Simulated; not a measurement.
Th LIV, 37 electrons, occupied as [Ar] 3d10 4s1.5 4p6 4d1 4f0.5 (fractional occupations, a model configuration).

Method: scalar-relativistic Kohn-Sham, r2SCAN, spin-polarised, spherical densities, finite nucleus; open shells are filled with parallel spins first (spin-orbit coupling, left out, can overturn this in heavy ions); meta-GGA in the generalised Kohn-Sham scheme; Fermi nuclear charge, rms radius 5.7848 fm; computed with a radial shooting solver on a logarithmic mesh with Libxc functionals.

Energy parts (hartree):
| part | energy |
|---|---|
| total | -24305.0748 |
| kinetic | 28631.0709 |
| electron-nucleus | -57168.8041 |
| Hartree | 4570.7883 |
| exchange-correlation | -338.1299 |

Orbitals (lengths in bohr, moments of r in powers of bohr; r(90%) holds 90 % of the orbital's charge):
orbital  occ.  eigenvalue (hartree)  r(90%)
1s up       1             -4148.946  0.0261
1s down     1             -4148.916  0.0261
2s up       1             -855.8298  0.0923
2s down     1             -855.7264  0.0923
2p up       3             -733.6632  0.0896
2p down     3             -733.5734  0.0896
3s up       1             -289.3348   0.221
3s down     1             -289.2257   0.221
3p up       3             -254.8055   0.229
3p down     3             -254.6842   0.229
3d up       5             -224.7167   0.214
3d down     5             -224.5769   0.214
4s up       1             -136.0062   0.428
4s down   0.5             -135.5871   0.428
4p up       3             -123.2239   0.450
4p down     3             -122.8230   0.450
4d up       1             -111.1672   0.454
4d down     0             -110.7657   0.454
4f up     0.5             -100.5362   0.421
4f down     0             -100.1756   0.421

The highest occupied level is 4f up at -2735.7 eV. The configuration is held as typed, so some empty levels lie below it. The electron density at the nucleus is 5.716e+06 e/bohr^3 (large components only). Spin moment in Bohr magnetons: 2. The density falls to 0.001 e/bohr^3 at r = 0.84 bohr. Summed over all electrons, <r^2> = 1.461 bohr^2, which gives a Langevin (diamagnetic) susceptibility term of -1.16 x 10^-6 cm^3/mol. The spin density at the nucleus is 14217 e/bohr^3 (1s 58, 2s -25, 3s -11, 4s 14195).

Run time: the run behind this took 0.14 s (wall time) on one thread of Arm Neoverse V2. The host was shared, so the time is rough.
